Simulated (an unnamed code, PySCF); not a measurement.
Species: barium atom, Ba, net charge 0, singlet state.

Quantity: ionisation energy (to the doublet state of charge +1; each state is the SCF solution reached for its spin; for the singlet the Hartree-Fock reference is unstable and T1 is 0.017), in eV. Cores are frozen in MP2, double hybrids, RPA and coupled cluster. Open shells: UHF or UKS. Spin-orbit coupling is left out. The frozen core is the preceding noble-gas configuration, with the filled d and f shells of earlier blocks. The outer core of K, Ca and their heavier congeners is not correlated, a term that matters for these elements. Past Kr the def2 sets carry scalar-relativistic core potentials. CBS(X,Y): correlation extrapolated as X^-3; Hartree-Fock from the larger set. [CCSD(T)-MP2]/basis is that difference in the basis named.

```tsv
level	program	ionisation energy (eV)
HF/def2-TZVPPD	unnamed code	4.26
PBE/def2-TZVPD	unnamed code	5.19
r2SCAN/def2-TZVPD	unnamed code	[?]
PBE0/def2-TZVPD	unnamed code	5.11
BHLYP/def2-TZVPD	unnamed code	[?]
M06-2X/def2-TZVPD	PySCF	[?]
wB97M-V/def2-TZVPD	unnamed code	5.24
B2PLYP/def2-TZVPD	unnamed code	4.99
MP2/def2-TZVPPD	unnamed code	4.66
MP2/def2-QZVPPD	unnamed code	4.73
RI-MP2/def2-TZVPPD	unnamed code	4.66
RI-MP2/def2-QZVPPD	unnamed code	4.73
SCS-MP2/def2-SVPD	unnamed code	4.69
SCS-MP2/def2-QZVPPD	unnamed code	4.82
CCSD/def2-SVPD	unnamed code	4.82
CCSD/def2-QZVPPD	unnamed code	[?]
CCSD/CBS(def2-TZVPPD,def2-QZVPPD)	unnamed code	4.95
CCSD(T)/def2-TZVPPD	unnamed code	[?]
RI-MP2/CBS(def2-TZVPPD,def2-QZVPPD)+[CCSD(T)-MP2]/def2-SVPD	unnamed code	4.97
CCSD(T)/CBS(def2-TZVPPD,def2-QZVPPD)	unnamed code	4.95
```

Q: Some entries are withheld; supply them.

A: 
- r2SCAN/def2-TZVPD, ionisation energy (eV): 4.90
- BHLYP/def2-TZVPD, ionisation energy (eV): 5.03
- M06-2X/def2-TZVPD, ionisation energy (eV): 5.42
- CCSD/def2-QZVPPD, ionisation energy (eV): 4.91
- CCSD(T)/def2-TZVPPD, ionisation energy (eV): 4.86

The unnamed code is a program for electronic structure.
